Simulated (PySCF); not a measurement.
A search over the determinants of BiAt

Unrestricted PBE0; PySCF, scalar-relativistic core potentials, basis sets Bi cc-pVDZ-PP with ECP60, At cc-pVDZ-PP with ECP60. Outer shells of the fragments: Bi 5d10 6s2 6p3; At 5d10 6s2 6p5.

Followed along the bond (rough minima from three points):

| 2Ms+1 | unpaired | ⟨S²⟩ at the start | R at minimum (Å) | Te (eV) |
| --- | --- | --- | --- | --- |
| 3 | π ↑↑ | 2.01 | 2.89 | 0.00 |
| 1 | π ↑↓ | 1.00 | 2.88 | 0.31 |
| 1 | none | 0.00 | 2.87 | 1.13 |
| 5 | σ ↑, π ↑↑↑ | 6.00 | none in the scan | ≤ 2.77 |

Solutions found at the starting distance of 2.885 Å, counted from the lowest of them; the search is not exhaustive and high or unbound solutions are not listed, so other states can lie among these:

| 2Ms+1 | unpaired | term | E (eV) | ⟨S²⟩ | ⟨Lz²⟩ | μ (D) |
| --- | --- | --- | --- | --- | --- | --- |
| 3 | π ↑↑ | ³Σ⁻ | 0.00 | 2.01 | 0.00 | -2.12 |
| 1 | π ↑↓ | mixed | 0.31 | 1.00 | 2.01 | -1.97 |
| 1 | none | mixed | 1.13 | 0.00 | 2.00 | -1.55 |
| 3 | σ ↑, π ↑ | ³Π | 2.15 | 2.03 | 1.01 | -2.23 |
| 1 | σ ↑, π ↓ | mixed | 2.39 | 1.01 | 1.01 | -2.12 |
| 3 | π ↑↑ | mixed | 3.47 | 2.00 | 2.01 | 3.73 |
| 5 | σ ↑, π ↑↑↑ | ⁵Π | 3.52 | 6.00 | 1.00 | 2.41 |
| 5 | σ ↑↑, π ↑↑ | ⁵Σ⁻ | 3.86 | 6.00 | 0.00 | 0.52 |
| 5 | σ ↑↑, π ↑↑ | mixed | 8.71 | 6.00 | 2.01 | 8.60 |

A term symbol is given only where ⟨S²⟩ and ⟨Lz²⟩ are close to those of a pure state; real π, δ and φ orbitals otherwise mix terms. A positive dipole means Bi(−)At(+).

These are scalar-relativistic numbers at best; spin–orbit coupling would shift them, the dissociation energy most. Counting both spins, an empty level lies below a filled one in some of these solutions, because spin and occupation are held.

Cost: the PySCF run behind this (2 atoms in its input) took 9.6 s of wall time on one thread (processor not recorded).
